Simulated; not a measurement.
Species: Co4+. Configuration: [Ar] 3d5 (the NIST ground configuration).

All-electron calculation, non-relativistic Kohn-Sham, PBE, spin-polarised, spherical densities, point nucleus; open shells are filled with parallel spins first. Program: a radial shooting solver on a logarithmic mesh with Libxc functionals.

Energy parts (eV):
part                      energy
total                 -37507.564
kinetic                37482.199
electron-nucleus      -87977.154
Hartree                14548.664
exchange-correlation   -1561.272

Orbitals (lengths in bohr, moments of r in powers of bohr; <r^-3> diverges for s and p1/2):
orbital  occ.  eigenvalue (eV)  <r^-3>
1s up       1        -7577.582       -
1s down     1        -7577.595       -
2s up       1        -947.0318       -
2s down     1        -943.7698       -
2p up       3        -830.1713   526.4
2p down     3        -827.7504   528.9
3s up       1        -162.4371       -
3s down     1        -155.8119       -
3p up       3        -127.1642   70.43
3p down     3        -120.6344   68.73
3d up       5         -68.6561   7.518
3d down     0         -62.2916   7.215
4s up       0         -45.6377       -
4s down     0         -43.1037       -
4p up       0         -37.0591   10.15

The highest occupied level is 3d up at -68.656 eV. For comparison, the ionisation energy in NIST's Atomic Spectra Database is 79.5 eV (semi-empirical). In exact Kohn-Sham theory the highest level is minus the ionisation energy, but local and semilocal functionals leave it too shallow, through self-interaction and a potential that decays too fast; potentials with the right tail come closer. Summed over all electrons, <r^2> = 10.99 bohr^2, which gives a Langevin (diamagnetic) susceptibility term of -8.7 x 10^-6 cm^3/mol.

Time and hardware: the run behind this took 0.11 s of wall time on one thread (processor not recorded).
